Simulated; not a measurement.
**Abstraction of H: C2H2F2Si + InH2 → C2HF2Si + InH3**

Species: C2H2F2Si `C#C[SiH](F)F`, singlet; InH2 `[InH2]`, doublet; C2HF2Si `C#C[Si](F)F`, doublet; InH3 `[InH3]`, singlet. A radical takes H: the energy is the difference in strength between the Si–H bond broken and the In–H bond made.

Shapes, held fixed at every level: PBE0-D4/def2-TZVP. Programs: an electronic-structure code. The zero-point and thermal change to 298 K, harmonic and unscaled (PBE0-D4/def2-TZVP), is -3.9 kJ/mol.

```
              level                    kind  ΔH(298 K) (kJ/mol)  less CCSD(T)/def2-TZVPP
        HF/def2-SVP            Hartree–Fock              +116.7                     +6.9
B3LYP-D4/def2-TZVPP           global hybrid              +109.1                     -0.7
 wB97M-V/def2-TZVPP  range-separated hybrid              +112.3                     +2.5
 wB97X-V/def2-TZVPP  range-separated hybrid              +103.9                     -5.9
  B2PLYP/def2-TZVPP           double hybrid              +110.1                     +0.3
    CCSD/def2-TZVPP   coupled cluster or CI              +111.5                     +1.7
 CCSD(T)/def2-TZVPP   coupled cluster or CI              +109.8                      0.0
```

The highest level, CCSD(T)/def2-TZVPP, gives ΔH(298 K) = +109.8 kJ/mol; the levels span +103.9 to +116.7. The column of differences is taken from that level and isn't an error. No measured value is set beside it here. Open shells run unrestricted. For atoms past krypton def2 sets carry core potentials with scalar relativity. Outer-core shells of In are correlated in most correlated rows, in sets that cover them unevenly.

Time and hardware: 28 timed runs behind this (inputs of 3 to 7 atoms) took 0.5 s to 2.4 min of wall time each (median 4 s), on 2 to 4 threads of Arm Neoverse V1 (where recorded). Among them: CCSD(T)/def2-SVP single point (4 runs), 0.5 to 5.5 s each; PBE0-D4/def2-TZVP vibrational analysis (4 runs), 11 to 67 s each. The times give a sense of scale, and aren't a controlled comparison. Some hosts were shared with other jobs. The program was a development build.
